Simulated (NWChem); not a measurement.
```json
[
 {"": "A", "SMILES": "[SH][Sr][Cl]", "formula": "SrHSCl", "geometry optimised at": "PBE-D3(BJ)/def2-SVP"},
 {"": "B", "SMILES": "[OH][SnH]([F])[F]", "formula": "SnH2OF2", "geometry optimised at": "PBE0/def2-SVP"},
 {"": "C", "SMILES": "[Cl][Au]<-[OH2]", "formula": "AuH2OCl", "geometry optimised at": "PBE0/def2-SVP"},
 {"": "D", "SMILES": "[SH][Cd][Cl]", "formula": "CdHSCl", "geometry optimised at": "PBE0/def2-SVP"}
]
```

### Question
Rank by vertical ionisation energy (ΔSCF), lowest first, as NWChem gives it at r2SCAN/def2-SVP; def2 core potentials past Kr. Flexible species stand in one conformer each, which need not be the lowest.

### Answer
A (8.50 eV), C (9.38 eV), D (9.59 eV), B (11.82 eV)
